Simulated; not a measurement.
Reactions of `CO[SiH](F)[GeH3]`.

Gas-phase electronic energies from the program, PBE0-D4/def2-TZVP geometries. CCSD(T)/CBS adds triple-zeta CCSD(T) − MP2 to the extrapolated MP2 energy (def2 sets, frozen cores). This one scheme is used for every species. DFT in def2-TZVPP. For Ge outer-core shells are correlated without core-valence functions, which leaves a few kJ/mol of doubt a bond. Scalar relativity is left out up to krypton. Each species was taken in one conformer, which may not be the lowest.

```json
{"reaction": "`CO[SiH](F)[GeH3]` + `CC(=O)O` → `CC(=O)[O][GeH3]` + `CO[SiH2]F`", "CCSD(T)/CBS(def2) (kJ/mol)": "-26"}
{"reaction": "`CO[SiH](F)[GeH3]` → `F[SiH2][GeH3]` + `C=O`", "CCSD(T)/CBS(def2) (kJ/mol)": "?"}
{"reaction": "`CO[SiH](F)[GeH3]` + `[AlH3]` → `F[SiH]([AlH2])[GeH3]` + CH₃OH", "CCSD(T)/CBS(def2) (kJ/mol)": "112"}
{"reaction": "`CO[SiH](F)[GeH3]` + H₂ → `F[SiH2][GeH3]` + CH₃OH", "CCSD(T)/CBS(def2) (kJ/mol)": "?"}
{"reaction": "`CO[SiH](F)[GeH3]` + `N[SiH2]F` → `F[SiH2][NH][GeH3]` + `CO[SiH2]F`", "CCSD(T)/CBS(def2) (kJ/mol)": "-2"}
{"reaction": "`CO[SiH](F)[GeH3]` + CH₃NH₂ → `CN[SiH](F)OC` + GeH₄", "CCSD(T)/CBS(def2) (kJ/mol)": "-70"}
{"reaction": "`CO[SiH](F)[GeH3]` + `[SiH3][SiH2]S` → `[SiH3][SiH2][S][GeH3]` + `CO[SiH2]F`", "CCSD(T)/CBS(def2) (kJ/mol)": "?"}
{"reaction": "`CO[SiH](F)[GeH3]` + `BO` → `B[O][GeH3]` + `CO[SiH2]F`", "CCSD(T)/CBS(def2) (kJ/mol)": "-14"}
{"reaction": "`CO[SiH](F)[GeH3]` + HCl → `CO[SiH](Cl)[GeH3]` + H–F", "CCSD(T)/CBS(def2) (kJ/mol)": "45"}
{"reaction": "`CO[SiH](F)[GeH3]` → `C[O][GeH3]` + `F[SiH]`", "CCSD(T)/CBS(def2) (kJ/mol)": "304"}
```

Problem. Fill in the missing values. (Best estimate.)

Solution. The calculation gave: `CO[SiH](F)[GeH3]` → `F[SiH2][GeH3]` + `C=O`: +219.4 kJ/mol; `CO[SiH](F)[GeH3]` + H₂ → `F[SiH2][GeH3]` + CH₃OH: +94.4 kJ/mol; `CO[SiH](F)[GeH3]` + `[SiH3][SiH2]S` → `[SiH3][SiH2][S][GeH3]` + `CO[SiH2]F`: -45.8 kJ/mol.

Largest T1 diagnostic: 0.015, for `C=O`.

Wall-clock times of runs on species here (2 to 14 atoms): PBE0-D4/def2-TZVPP single point (24 runs), 0.05 to 13 s each on 2 to 4 threads, plus one NVIDIA H100 GPU for one of the runs; PBE0-D4/def2-TZVP vibrational analysis (22 runs), 0.15 s to 4.3 min each on 2 to 4 threads, plus one NVIDIA H100 GPU for one of the runs. They ran on various AMD EPYC, Arm Neoverse and Intel Xeon processors (where recorded). Some hosts and some GPUs were shared, and the program was a development build.
